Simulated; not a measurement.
Reaction (cleavage of the Si–In bond): `O=[CH][InH][SiH2]O` + `NBO` → `OBN[SiH2]O` + `O=[CH][InH2]`

Computed with an electronic-structure code on PBE0-D4/def2-TZVP structures; ΔE is electronic, products minus reactants. CCSD(T)/CBS adds triple-zeta CCSD(T) − MP2 to the extrapolated MP2 energy (def2 sets, frozen cores). This one scheme is used for every species. Functionals use def2-TZVPP. Elements past krypton have def2 core potentials. For In outer-core shells are correlated without core-valence functions, which leaves a few kJ/mol of doubt a bond. Each species was taken in one conformer, which may not be the lowest.

`O=[CH][InH][SiH2]O`:

Z-matrix (Å, degrees):
```
Si
O 1 1.644
In 1 2.578 2 105.5
H 1 1.490 2 110.2 3 -121.4
H 1 1.492 2 111.0 3 120.6
H 2 0.970 1 115.4 3 -4.3
C 3 2.263 1 101.3 2 3.2
H 3 1.724 1 139.9 2 -176.9
O 7 1.213 3 117.4 1 -0.7
H 7 1.118 3 125.7 1 179.3
```

`NBO`:

```xyz
7

N    -0.768    0.492    0.557
B     0.058   -0.241   -0.299
O     1.416   -0.183   -0.115
H    -0.406    1.060    1.304
H    -1.767    0.493    0.477
H    -0.427   -0.905   -1.176
H     1.895   -0.716   -0.748
```

`OBN[SiH2]O`:

Cartesian coordinates in Å:
```
O 0.692 -0.711 2.092
B 1.156 -1.019 0.851
N 0.538 -0.584 -0.360
Si -0.833 0.421 -0.596
O -0.345 1.879 -1.176
H -0.105 -0.173 2.094
H 2.141 -1.698 0.797
H 1.016 -0.890 -1.195
H -1.491 0.565 0.732
H -1.790 -0.184 -1.559
H -0.978 2.394 -1.679
```

`O=[CH][InH2]`:

Z-matrix (Å, degrees):
```
C
In 1 2.215
O 1 1.205 2 115.5
H 1 1.118 2 125.6 3 -180.0
H 2 1.724 1 118.8 3 -86.3
H 2 1.724 1 118.8 3 86.2
```

```tsv
level	ΔE (kcal/mol)	difference from CCSD(T)/CBS
LDA (SPW92)	-2.4	2.8
PBE-D4	-2.3	2.9
r2SCAN0	-5.8	-0.6
LC-ωPBE	-5.7	-0.5
RPA@PBE/def2-TZVPP	-5.9	-0.7
MP2/def2-TZVPP	-6.2	-1.0
CCSD(T)/def2-TZVPP	-6.2	-1.0
HF/def2-QZVPP	-10.9	-5.7
MP2/def2-QZVPP	-5.8	-0.6
HF/CBS(def2)	-11.0	-5.8
CCSD(T)/CBS	-5.2	0
```

Largest T1 diagnostic among the species: 0.017.

At CCSD(T), def2-SVP lies +1.0 kcal/mol from the extrapolated value and def2-TZVPP −1.0 kcal/mol. From PBE to PBE0 (25 % exact exchange), in def2-TZVPP and without D4, ΔE moves by −1.3 kcal/mol.

CCSD(T)/CBS has its own doubt, a few kJ/mol and more with outer-core shells, so smaller differences from it don't rank the levels.

Wall times of runs on species here (6 to 11 atoms): LC-wPBE/def2-TZVPP single point (4 runs), 1.6 to 3.4 s each; PBE0-D4/def2-TZVPP single point (4 runs), 1.8 to 3.9 s each; CCSD(T)/def2-SVP single point (4 runs), 1.8 to 9.5 s each; MP2/def2-QZVPP single point (3 runs), 9 to 31 s each; PBE0-D4/def2-TZVP relaxation (4 runs), 15 s to 2.4 min each; PBE0-D4/def2-TZVP vibrational analysis (4 runs), 59 s to 3.1 min each. They ran on 2 to 4 threads of Arm Neoverse V1 or virtual AMD Turin (where recorded). Some hosts were shared with other jobs. The program was a development build.
